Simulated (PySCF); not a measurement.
CH2AlF3O (SMILES [OH][AlH][C](F)(F)F), singlet, at the geometry of the source list; M062X/6-31G, IEF-PCM(acetonitrile) in PySCF.

Here is a job for PySCF.
```python
from pyscf import gto, scf, dft, solvent

mol = gto.M(
    atom='''
Al   -0.381100    0.491700    0.643700
C     0.203900   -1.019400   -0.602900
F    -1.116800   -1.449400   -0.631200
F     0.946600   -2.133900   -0.584500
F     0.404100   -0.470000   -1.834600
H    -1.789700    0.265300    1.131900
O     0.599700    1.771300    0.869900
H     1.133300    2.544300    1.007800
''',
    basis='6-31g',
    charge=0,
    spin=0,
    verbose=4,
)

mf = dft.RKS(mol)
mf.xc = 'm062x'
mf = mf.PCM()
mf.with_solvent.method = 'IEF-PCM'
mf.with_solvent.eps = 35.688
mf.with_solvent.lebedev_order = 11
mf.kernel()
mf.analyze()
```

What the program printed (banner, timings and long lists left out):

```
PySCF version 2.14.0

[INPUT] verbose = 4
[INPUT] num. atoms = 8
[INPUT] num. electrons = 56
[INPUT] charge = 0
[INPUT] spin (= nelec alpha-beta = 2S) = 0
[INPUT] symmetry False subgroup None
[INPUT] Mole.unit = angstrom
[INPUT] Symbol           X                Y                Z      unit          X                Y                Z       unit  Magmom
[...]
nuclear repulsion = 303.568059938198
number of shells = 36
number of NR pGTOs = 164
number of NR cGTOs = 62
basis = 6-31g
ecp = {}

******** <class 'pyscf.solvent._attach_solvent.PCMRKS'> ********
method = PCMRKS
initial guess = minao
damping factor = 0
level_shift factor = 0
DIIS = <class 'pyscf.scf.diis.CDIIS'>
diis_start_cycle = 1
diis_space = 8
diis_damp = 0
SCF conv_tol = 1e-09
SCF conv_tol_grad = None
SCF max_cycles = 50
direct_scf = True
direct_scf_tol = 1e-13
XC library pyscf.dft.libxc version 7.1.2
    S. Lehtola, C. Steigemann, M. J. T. Oliveira, and M. A. L. Marques,  SoftwareX 7, 1–5 (2018)
XC functionals = m062x
    Y. Zhao and D. G. Truhlar,  Theor. Chem. Acc. 120, 215 (2008)
    Y. Zhao and D. G. Truhlar,  Theor. Chem. Acc. 120, 215 (2008)
radial grids:
    Treutler-Ahlrichs [JCP 102, 346 (1995); DOI:10.1063/1.469408] (M4) radial grids

becke partition: Becke, JCP 88, 2547 (1988); DOI:10.1063/1.454033
pruning grids: <function nwchem_prune>
grids dens level: 3
symmetrized grids: False
atomic radii adjust function: <function treutler_atomic_radii_adjust>
small_rho_cutoff = 0
******** <class 'pyscf.solvent.pcm.PCM'> (In testing) ********

WARN: PCM is an experimental feature. It is still in testing.
Features and APIs may be changed in the future.

lebedev_order = 11 (50 grids per sphere)
eps = 35.688
frozen = False
Set gradient conv threshold to 3.16228e-05
Initial guess from minao.
tot grids = 109784
PCM E_diel = -0.00107768746888112
Solvent Energy = -0.00107768746888112
init E= -656.88781237248
[...]
PCM E_diel = -0.0190486274584232
Solvent Energy = -0.0190486274584232
cycle= 1 E= -655.982057395545  delta_E= 0.906  |g|= 1.04  |ddm|= 2.67
[...]
PCM E_diel = -0.0124551109431364
Solvent Energy = -0.0124551109431364
cycle= 2 E= -655.877861387611  delta_E= 0.104  |g|= 1.34  |ddm|= 1.63
[...]
PCM E_diel = -0.0139272021647146
Solvent Energy = -0.0139272021647146
cycle= 3 E= -656.210445226229  delta_E= -0.333  |g|= 0.0613  |ddm|= 0.874
[...]
PCM E_diel = -0.0140546134255529
Solvent Energy = -0.0140546134255529
cycle= 4 E= -656.21085249629  delta_E= -0.000407  |g|= 0.0487  |ddm|= 0.0808
[...]
PCM E_diel = -0.0139955070697084
Solvent Energy = -0.0139955070697084
cycle= 5 E= -656.211308212111  delta_E= -0.000456  |g|= 0.00399  |ddm|= 0.0326
[...]
PCM E_diel = -0.0140148406159726
Solvent Energy = -0.0140148406159726
cycle= 6 E= -656.2113132785  delta_E= -5.07e-06  |g|= 0.00164  |ddm|= 0.00716
[...]
PCM E_diel = -0.0140116547201176
Solvent Energy = -0.0140116547201176
cycle= 7 E= -656.211314102687  delta_E= -8.24e-07  |g|= 0.000336  |ddm|= 0.00263
[...]
PCM E_diel = -0.0140105554464041
Solvent Energy = -0.0140105554464041
cycle= 8 E= -656.211314126453  delta_E= -2.38e-08  |g|= 0.00022  |ddm|= 0.000568
[...]
PCM E_diel = -0.0140102844997041
Solvent Energy = -0.0140102844997041
cycle= 9 E= -656.211314135349  delta_E= -8.9e-09  |g|= 1.31e-05  |ddm|= 0.000212
[...]
PCM E_diel = -0.0140101115704709
Solvent Energy = -0.0140101115704709
cycle= 10 E= -656.21131413546  delta_E= -1.11e-10  |g|= 3.67e-06  |ddm|= 4.23e-05
[...]
PCM E_diel = -0.0140100868270723
Solvent Energy = -0.0140100868270723
Extra cycle  E= -656.211314135463  delta_E= -2.96e-12  |g|= 3.73e-06  |ddm|= 6.08e-06
converged SCF energy = -656.211314135463
**** SCF Summaries ****
Total Energy =                        -656.211314135462999
Nuclear Repulsion Energy =             303.568059938197564
One-electron Energy =                -1515.335304698994150
Two-electron Energy =                  555.569940712160587
Two-electron Coulomb Energy =          620.364557566982626
DFT Exchange-Correlation Energy =      -64.794616854822024
HOMO-LUMO gap [eV] =                     9.548410490140483
**** MO energy ****
[...]
 ** Mulliken pop on meta-lowdin orthogonal AOs  **
 ** Mulliken pop  **
 ** Mulliken atomic charges  **
charge of    0Al =      0.87734
charge of    1C =      0.42660
charge of    2F =     -0.29062
charge of    3F =     -0.24628
charge of    4F =     -0.27468
charge of    5H =     -0.12997
charge of    6O =     -0.73762
charge of    7H =      0.37524
Dipole moment(X, Y, Z, Debye):  0.59179,  3.39995,  2.71846
```
